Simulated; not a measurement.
The gold ion Au+, configuration [Kr] 4d10 4f14 5s2 5p5.5 5d10 6p0.5 (fractional occupations, a model configuration). All-electron calculation, non-relativistic Kohn-Sham, PBE, spin-polarised, spherical densities, point nucleus; open shells are filled with parallel spins first (spin-orbit coupling, left out, can overturn this in heavy ions); relativity is left out, which matters for an element this heavy. Program: a radial shooting solver on a logarithmic mesh with Libxc functionals.

Normalised radial functions P(r) = r R(r), r in bohr:

```
   r/bohr * 5p up, o 5d down, + 6p down (the largest magnitude, 1.05, reaches the edge; | marks zero, & curves that meet)
0.0007432                             &
 0.001182                             &
 0.001895                             &
 0.003038                             &
  0.00487                             &*
 0.007808                             &*
  0.01242                             o+*
  0.01991                             o+   *
  0.03192                             |o+    *
  0.05117                             | + o *
  0.08204                            *+      o
   0.1315                   *      +  |      o
   0.2092                           &+|
   0.3354                  o          |   +          *
   0.5376                           o &
   0.8619  *                    +     |                 o
    1.382        *                    +                     o
    2.198                        *    |           +o
    3.523                             *   o          +
    5.649                             &      +
    9.056                             &+
```

5p up: eigenvalue -65.607 eV, 3 radial nodes at r = 0.0781, 0.221, 0.538 bohr, <r> = 1.11 bohr, 90 % of the charge inside 1.62 bohr. 5d down: eigenvalue -18.314 eV, 2 radial nodes at r = 0.195, 0.562 bohr, <r> = 1.51 bohr, 90 % of the charge inside 2.33 bohr. 6p down (empty): eigenvalue -6.765 eV, 4 radial nodes at r = 0.0780, 0.220, 0.525, 1.36 bohr, <r> = 3.65 bohr, 90 % of the charge inside 5.41 bohr.

Timing: the run behind this took 0.23 s (wall time) on one thread of Arm Neoverse V2. The host was shared, so the time is rough.
